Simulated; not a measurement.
Task: Species: Cf2+. Configuration: [Rn] 5f8 6d2 (not the ground configuration). Method: scalar-relativistic Kohn-Sham, PBE, spin-unpolarised, spherical densities, finite nucleus; Fermi nuclear charge, rms radius 5.84 fm (estimated from 0.836 A^(1/3) + 0.57 fm); computed with a radial shooting solver on a logarithmic mesh with Libxc functionals. Some entries of the table are withheld. Estimate them.

orbital  occ.  eigenvalue (eV)  <r^2> (bohr^2)  <1/r> (bohr^-1)
1s          2        -135511.1       0.0002180            138.0
2s          2        -25992.90        0.003227            32.58
2p          6        -21093.16        0.002991            26.21
3s          2        -6713.043         0.02069            11.93
3p          6        -5372.412         0.02278            10.17
3d         10        -4318.416             (1)            9.355
4s          2        -1790.320         0.09418            5.229
4p          6        -1353.383          0.1119            4.521
4d         10        -952.0765          0.1211            4.080
4f         14        -541.1555          0.1158            3.742
5s          2        -427.0257          0.3877            2.409
5p          6        -287.6915          0.4974            2.058
5d         10        -151.4252          0.6710            1.730
6s          2         -77.8583           1.823            1.039
6p          6         -44.1005           2.827           0.8156
5f          8         -26.9244           1.455            1.203
6d          2         -15.9548             (2)           0.5195

Result: 
(1) 3d <r^2> (bohr^2): 0.01909
(2) 6d <r^2> (bohr^2): 6.851

The run behind this took 0.19 s on one thread (processor not recorded).
